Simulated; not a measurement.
The numbers below are computed, except where a source is named.
All-electron atom: neutral rhodium in [Kr] 4d8 5s0.5 5p0.5 (fractional occupations, a model configuration). Code: a radial shooting solver on a logarithmic mesh with Libxc functionals. Model: scalar-relativistic Kohn-Sham, PBEsol, spin-polarised, spherical densities, finite nucleus; open shells are filled with parallel spins first (spin-orbit coupling, left out, can overturn this in heavy ions); Fermi nuclear charge, rms radius 4.4945 fm.

Radial electron density D(r) = 4 pi r^2 rho(r):

```
   r/bohr * D(r) (the largest magnitude, 71.1, reaches the edge; | marks zero)
 0.003265 |     *
 0.004425 |         *
 0.005998 |              *
 0.008128 |                      *
  0.01102 |                              *
  0.01493 |                                      *
   0.0204 |                                           *
  0.02764 |                                          *
  0.03746 |                                      *
  0.05077 |                                     *
  0.06881 |                                             *
  0.09326 |                                                      *
   0.1264 |                                                  *
   0.1727 |                                     *
    0.234 |                                     *
   0.3171 |                                           *
   0.4298 |                              *
   0.5825 |             *
   0.7895 |           *
    1.079 |          *
    1.462 |      *
    1.981 |  *
    2.685 |*
    3.639 *
    4.931 *
    6.737 *
     9.13 *
    12.37 *
    16.77 *
```

D(r) has 4 maxima, at r = 0.0230, 0.101, 0.307, 0.926 bohr, and minima at 0.0458, 0.199, 0.711 bohr, inside which lie 2.03, 11.11, 29.08 electrons.

The calculation behind this took 0.21 s (wall time) on one thread of AMD EPYC 7R43. The host was shared with other jobs, which can slow a run.
